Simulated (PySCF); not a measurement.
Ligand exchange on a metal centre used in film growth or etching (W NH2-CH3). Isolated molecules, 0 K electronic values unless said otherwise. One relaxed conformer stands for each flexible species; it need not be the lowest. In the def2 sets, heavy atoms carry core potentials. All members: neutral, multiplicity 1. Level: TPSSh-D3(BJ)/def2-TZVP // r2SCAN-D4/def2-SVP (PySCF), beside PBE-D3(BJ)/def2-TZVP // r2SCAN-D4/def2-SVP (PySCF) at the same geometries.  Orbital energies are measured against the vacuum level.

```tsv
species	HOMO, PBE (eV)	HOMO, TPSSh-D3(BJ) (eV)
[W(CH3)6]	-5.82	-6.36
[W(NH2)(CH3)5]	-5.60	withheld
[W(NH2)2(CH3)4]	-5.58	-6.13
[W(NH2)3(CH3)3]	-5.51	-6.07
[W(NH2)4(CH3)2]	-5.12	-5.65
[W(NH2)6]	-5.11	-5.65
[W(NH2)5(CH3)]	-5.04	-5.58
```

Fit y = a + b·x, y being the HOMO at the first level, to the 6 complete rows by least squares, with x = the PBE value in eV. Give a, b and the rms residual, and predict the withheld value.

Means of the 6 rows: x̄ = -5.3633, ȳ = -5.9067 eV. Σ(x − x̄)² = 0.50493 and Σ(x − x̄)(y − ȳ) = 0.51247, so b = 1.015 and a = ȳ − b·x̄ = -0.463 eV. The rms residual is 0.008 eV. At x = -5.6 the line gives -6.15 eV. The run for [W(NH2)(CH3)5] gave -6.14 eV, so the line is off by 0.01 eV, within twice the rms residual.

Codes: PySCF.
